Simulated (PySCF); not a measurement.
In(Cl)2(OH)(NH3) (Cl₂H₄InNO), SMILES N.[OH][In]([Cl])[Cl] (of its parts, which are bonded in the computed structure), neutral, multiplicity 1.

The structure is a stationary point at B3LYP-D3(BJ)/def2-SVP. The structure was generated by enumeration; whether it is a known compound was not checked. The def2 effective core potentials stand for the cores of In; spin–orbit coupling is left out. Other conformers were not sampled.

All values below come from HF/def2-TZVP in PySCF.

Gas-phase values at a fixed geometry.

| Property | Result |
|---|---|
| total energy | -1240.10283 hartree |
| point group | Cs |
| highest occupied level | -11.80 eV |
| lowest empty level | 1.59 eV |
| orbital gap | 13.39 eV |
| dipole moment | 4.63 D |
| quadrupole, principal values (traceless, Buckingham form, about the centre of nuclear charge) | -16.02, -10.64, 26.66 D·Å |
| mean static polarisability | 64.4 bohr³ (9.54 Å³) |
| polarisability, principal values | 55.8, 64.5, 72.8 bohr³ |
